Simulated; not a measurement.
Species: Fm IV. Configuration: [Rn] 5f11 (the NIST ground configuration). Calculated with a radial shooting solver on a logarithmic mesh with Libxc functionals: scalar-relativistic Kohn-Sham, BLYP, spin-polarised, spherical densities, finite nucleus; open shells are filled with parallel spins first (spin-orbit coupling, left out, can overturn this in heavy ions); Fermi nuclear charge, rms radius 5.89 fm (estimated from 0.836 A^(1/3) + 0.57 fm).

Normalised radial functions P(r) = r R(r), r in bohr:

r            6s up    6p up  5f down
0.0007774   0.0787   0.0021   0.0000
0.001037    0.0928   0.0033   0.0000
0.001394    0.1085   0.0053   0.0000
0.001859    0.1239   0.0083   0.0000
0.0025      0.1384   0.0131   0.0000
0.003334    0.1485   0.0202   0.0000
0.004483    0.1508   0.0313   0.0000
0.005979    0.1399   0.0471   0.0000
0.008039    0.1087   0.0699   0.0001
0.01072     0.0537   0.0992   0.0003
0.01441    -0.0287   0.1344   0.0009
0.01923    -0.1226   0.1668   0.0023
0.02585    -0.2026   0.1821   0.0063
0.03448    -0.2159   0.1563   0.0160
0.04635    -0.1148   0.0649   0.0389
0.06182     0.0884  -0.0816   0.0860
0.08312     0.2837  -0.2224   0.1758
0.1109      0.2609  -0.2255   0.3103
0.149      -0.0644  -0.0108   0.4684
0.1988     -0.3987   0.2750   0.5538
0.2673     -0.2769   0.3051   0.4389
0.3565      0.2949  -0.0680   0.0619
0.4793      0.6082  -0.4745  -0.4883
0.6392      0.1014  -0.3459  -0.9211
0.8594     -0.7603   0.3026  -1.0431
1.146      -1.0950   0.8529  -0.8747
1.541      -0.7995   0.9195  -0.5824
2.055      -0.3557   0.6117  -0.3212
2.763      -0.0903   0.2580  -0.1384
3.686      -0.0127   0.0680  -0.0452
4.955      -0.0007   0.0088  -0.0089

6s up: eigenvalue -89.793 eV, 5 radial nodes at r = 0.0131, 0.0551, 0.142, 0.311, 0.662 bohr, <r> = 1.24 bohr, 90 % of the charge inside 1.75 bohr. 6p up: eigenvalue -53.409 eV, 4 radial nodes at r = 0.0532, 0.151, 0.342, 0.759 bohr, <r> = 1.55 bohr, 90 % of the charge inside 2.23 bohr. 5f down: eigenvalue -33.675 eV, 1 radial node at r = 0.369 bohr, <r> = 1.07 bohr, 90 % of the charge inside 1.70 bohr.

The run behind this took 0.46 s of wall time on one thread (processor not recorded).
